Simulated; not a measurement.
Kinetic energies: the exact non-interacting value of the Kohn-Sham orbitals and orbital-free approximations, in hartree. Species: U13+ [Xe] 4f14 5d10 6s1; Ac3+ [Rn]; C2+ [He] 2s2. Calculated with a radial shooting solver on a logarithmic mesh with Libxc functionals: non-relativistic Kohn-Sham, LDA (Slater exchange, Perdew-Wang correlation), spin-polarised, spherical densities, point nucleus. Every spin shell is full or empty, so the densities are truly spherical. Functionals are evaluated on that one density, not self-consistently.

| functional | U13+ | Ac3+ | C2+ |
|---|---|---|---|
| exact | 25609.6 | 23708.4 | 35.9502 |
| Thomas-Fermi | 24483 | 22654 | 32.170 |
| von Weizsacker | 8665.0 | 8092.4 | 32.560 |
| TF + vW/9 | 25446 | 23553 | 35.788 |
| TF + vW/5 | 26216 | 24273 | 38.682 |
| LC94 | 25621 | 23717 | 35.795 |
| revAPBEK | 25659 | 23753 | 36.087 |
| Thakkar | 25405 | 23520 | 35.869 |
| LKT | 29491 | 27332 | 54.532 |
| PG1 | 28633 | 26530 | 51.912 |

Run times: 3 timed runs behind this took 0.12 to 0.42 s of wall time each, on one thread (processor not recorded).
